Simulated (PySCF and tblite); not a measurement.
The numbers below are computed, except where a source is named.
Stationary points of cyclopropylboronic acid at GFN2-xTB, in Å:

Structure A

```
 1 O     2.313    0.985   -0.101
 2 B     1.296    0.092   -0.089
 3 O     1.623   -1.225   -0.278
 4 C    -0.211    0.556    0.033
 5 C    -1.236   -0.313    0.728
 6 C    -1.286   -0.168   -0.749
 7 H     2.078    1.911   -0.078
 8 H     1.748   -1.797    0.469
 9 H    -0.382    1.624    0.146
10 H    -0.904   -1.256    1.136
11 H    -1.993    0.177    1.323
12 H    -0.971   -1.006   -1.352
13 H    -2.076    0.421   -1.189
```

Structure B

```
 1 O     2.316    0.842    0.039
 2 B     1.231    0.013   -0.008
 3 O     1.462   -1.315   -0.070
 4 C    -0.252    0.542    0.006
 5 C    -1.329   -0.225    0.741
 6 C    -1.335   -0.200   -0.745
 7 H     2.134    1.778    0.085
 8 H     2.392   -1.542   -0.075
 9 H    -0.377    1.621    0.025
10 H    -1.036   -1.140    1.230
11 H    -2.079    0.342    1.273
12 H    -1.043   -1.099   -1.265
13 H    -2.088    0.382   -1.253
```

Structure C

```
 1 O     2.357    1.055   -0.067
 2 B     1.363    0.135   -0.047
 3 O     1.759   -1.157   -0.079
 4 C    -0.168    0.552    0.011
 5 C    -1.169   -0.283    0.778
 6 C    -1.220   -0.260   -0.710
 7 H     2.081    1.970   -0.044
 8 H     1.051   -1.800   -0.064
 9 H    -0.370    1.620    0.034
10 H    -0.814   -1.176    1.272
11 H    -1.942    0.232    1.328
12 H    -0.902   -1.138   -1.255
13 H    -2.029    0.270   -1.189
```

The path came from a restrained scan, a climbing-image band and a saddle search at GFN2-xTB; energies are BHandHLYP/pcSseg-1 + D3(BJ), IEF-PCM methanol//GFN2-xTB, thermal terms GFN2-xTB.

Q: Which structure is a saddle point, and along which motion?

A: A: one imaginary mode (627i cm⁻¹ at GFN2-xTB, mostly on H8, O3), along the rotation about the B2–O3 bond (torsion O1–B2–O3–H from 0° to 180°, rising).

Q: Give their symmetry and energies above the lowest.

A: A C1, 8.6 kcal/mol; B Cs, 0.0 kcal/mol; C Cs, 0.9 kcal/mol.

Run time: the calculation behind this (13 atoms in its input) took 35 s (wall time) on one thread of Arm Neoverse V2, with a peak memory of 0.72 GiB. The host was shared, so the time is rough.
